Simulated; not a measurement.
A set of 12 reactions (ligand exchange), with CCSD(T)/CBS values in kJ/mol:

```tsv
reaction	ΔE
`[SiH3][SiH2][NH][GeH3]` + `BN[SiH2]Cl` → `BN([SiH2][SiH3])[SiH2]Cl` + `[NH2][GeH3]`	12.3
`O[SiH2][CH2][ZnH]` + `N=C=O` → `O=C=N[SiH2]O` + `[CH3][ZnH]`	-78.1
`[OH][Al]([OH])[SiH3]` + CH₃SH → `C[S][Al]([OH])[SiH3]` + H₂O	25.7
`[OH][GeH2][S]S` + `N[SiH](O)F` → `[OH][GeH2][NH][SiH](O)F` + `SS`	19.7
`N[SiH2]N[SiH](N)O` + `N[SiH](S)Cl` → `N[SiH2]S[SiH](N)Cl` + `N[SiH](N)O`	3.4
`CC[O][GaH2]` + CH₃NH₂ → `C[NH][GaH2]` + `CCO`	4.6
`C[SiH]([SiH3])CF` + H–F → `C[SiH](F)CF` + SiH₄	-140.0
`NB[SiH2]N` + H₂Te → `N[SiH2][TeH]` + `BN`	-97.2
`NB[SiH2]N` + H₂S → `NBS` + `N[SiH3]`	-91.1
`CB(O[SiH3])O[SiH3]` + NH₃ → `NB(O[SiH3])O[SiH3]` + CH₄	-99.8
`C[SiH2]C(C)=S` + `CC[SeH]` → `CC[Se][SiH2]C` + `CC=S`	-64.0
`[OH][Mo]([F])([F])([F])=[S]` + HCl → `[OH][Mo]([F])([F])(=[S])[Cl]` + H–F	-4.8
```

Computed with an electronic-structure code on PBE0-D4/def2-TZVP structures; ΔE is electronic, products minus reactants. CCSD(T)/CBS adds triple-zeta CCSD(T) − MP2 to the extrapolated MP2 energy (def2 sets, frozen cores). This one scheme is used for every species. DFT in def2-TZVPP. B3LYP here is the variant with VWN-RPA as its local correlation; programs differ in this. def2 core potentials past Kr. For Ga, Ge, Mo, Se, Te outer-core shells are correlated without core-valence functions, which leaves a few kJ/mol of doubt a bond. Scalar relativity is left out up to krypton. Each species was taken in one conformer, which may not be the lowest.

Problem. Give the mean, mean absolute and largest difference (level minus CCSD(T)/CBS, kJ/mol) for: PBE-D4, r2SCAN-D4, ωB97M-V, B2PLYP, PBE, PBE0, B3LYP, HF/def2-TZVPP, MP2/def2-TZVPP, SCS-MP2/def2-TZVPP, CCSD/def2-TZVPP, MP2/def2-QZVPP, MP2/CBS(def2), CCSD/CBS(def2). (An estimate is asked.)

Solution. The calculation gave: 
```
             level  mean  mean absolute  largest
            PBE-D4   4.4            6.6     20.5
         r2SCAN-D4   1.9            4.0     17.9
           ωB97M-V   1.4            4.0     16.9
            B2PLYP   0.8            5.9    -13.2
               PBE   5.3            5.8     17.2
              PBE0   2.9            4.0     11.9
             B3LYP   2.9            8.5     20.9
     HF/def2-TZVPP  -1.8           13.2    -37.0
    MP2/def2-TZVPP  -3.3            4.0    -13.6
SCS-MP2/def2-TZVPP  -1.8            4.5    -13.0
   CCSD/def2-TZVPP   1.7            4.6     10.6
    MP2/def2-QZVPP  -4.3            4.8    -17.5
     MP2/CBS(def2)  -5.0            5.6    -20.4
    CCSD/CBS(def2)   0.0            2.0     -4.9
```

The largest T1 diagnostic in the set is 0.024, for `[OH][Mo]([F])([F])([F])=[S]` (customary mark 0.02).

CCSD(T)/CBS is a level of theory with its own doubt, and the functionals carry their triple-zeta basis error, so these figures describe this set and don't rank the functionals.

Wall times of runs on species here (2 to 15 atoms): PBE-D4/def2-TZVPP single point (46 runs), 0.2 to 7 s each on 2 to 4 threads, plus one NVIDIA H100 GPU for 7 of the runs; B97M-V/def2-TZVPP single point (35 runs), 0.45 to 15 s each on 2 to 4 threads; MP2/def2-QZVPP single point (29 runs), 4.9 to 35 s each on 2 to 4 threads, plus one NVIDIA H100 GPU for 8 of the runs; PBE0-D4/def2-TZVP vibrational analysis (35 runs), 0.8 s to 3.2 min each on 2 to 4 threads, plus one NVIDIA H100 GPU for one of the runs. They ran on various AMD EPYC, Arm Neoverse and Intel Xeon processors (where recorded). Some hosts and some GPUs were shared with other jobs. The program was a development build.
